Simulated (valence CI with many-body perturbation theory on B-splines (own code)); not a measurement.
Sensitivity of CI+MBPT for Es⁶⁶⁺

Calculated by configuration interaction combined with many-body perturbation theory (CI+MBPT): five valence electrons over a frozen Dirac-Fock core [Ar] 3d10, radial functions for each j: 6 s, 6 p, 5 d, 3 f, 1 g, with the one-electron correlation potential Σ1 (screened to all orders), the two-electron term Σ2, the three-electron term Σ3, Breit, model QED; selected single and double excitations, second order for the rest, scaled by the run's own slope (own B-spline code, finite nucleus).

No measured spectrum was set against this ion. As an estimate, large intervals hold to a few tenths of a per cent, small ones and those within an open d or f shell to about a per cent. Among the levels kept, up to 410 cm⁻¹ of a level comes from second order outside the variational space, and about a tenth of that is noise between levels of different J, which matters for small intervals.

The reference run has the lowest level (4s^2 4p1/2^2 4p3/2) J=3/2 and an ionisation energy of 4707.37 eV. Its largest variational space holds 10000 state functions.

Levels are named by their leading jj configuration (3d3/2^4 stands for four electrons in 3d with j = 3/2), which in mixed levels can hold well under half, so a name can repeat and another be missing. Letters in brackets count levels of one name in rising energy.

Changed runs:
A. QED terms on → off; Davidson tolerance 2e-05 → 0.001
B. scale of Σ1 1 → 0; scale of Σ2 1 → 0; three-electron term on → off; Davidson tolerance 2e-05 → 0.0003
C. hole-hole ladder in Σ2 on → off; QED terms on → off
D. scale of Σ2 1 → -1 (bad on purpose)

Excitation energies of the reference run in cm⁻¹, and shifts in cm⁻¹:

| Level | Reference | A | B | C | D |
| --- | --- | --- | --- | --- | --- |
| (4s^2 4p1/2^2 4d3/2) J=3/2 | 1991850 | +8628 | +5497 | +8598 | +4936 |
| (4s^2 4p1/2^2 4d5/2) J=5/2 | 2826170 | +6975 | +8067 | +6937 | +13363 |
| (4s^2 4p1/2 4p3/2^2) J=3/2 | 3669340 | -1276 | -9510 | -1421 | -8852 |
| (4s^2 4p1/2 4p3/2^2) J=5/2 | 3732140 | -1244 | -8610 | -1346 | -7461 |
| (4s^2 4p1/2 4p3/2^2) J=1/2 | 3817550 | -1250 | -7460 | -1267 | -5577 |
| (4s^2 4p1/2^2 4f5/2) J=5/2 | 4990540 | +8837 | +10884 | +8492 | +13834 |
| (4s 4p1/2^2 4p3/2^2) J=5/2 | 5053270 | +29652 | -6925 | +29534 | -6381 |
| (4s 4p1/2^2 4p3/2^2) J=1/2 | 5241550 | +29053 | -3121 | +29063 | +341 |
| (4s^2 4p1/2^2 4f7/2) J=7/2 | 5248870 | +8013 | +9565 | +7667 | +13392 |
| (4s 4p1/2^2 4p3/2^2) J=3/2 | 5256360 | +27908 | -911 | +27865 | +4708 |
| (4s^2 4p1/2 4p3/2 4d3/2) J=5/2 [a] | 5646110 | +7402 | -4433 | +7219 | -4552 |
| (4s^2 4p1/2 4p3/2 4d3/2) J=3/2 [a] | 5657800 | +7713 | -3514 | +7531 | -2705 |
| Ionisation energy (eV) | 4707.37 | +0.79 | -1.88 | +0.75 | -1.14 |

Cost: 5 timed runs behind this needed 33 to 41 s of wall time each (median 35 s), on one thread of Intel Xeon Platinum 8488C (Sapphire Rapids). The hosts were shared with other jobs, which can slow a run.
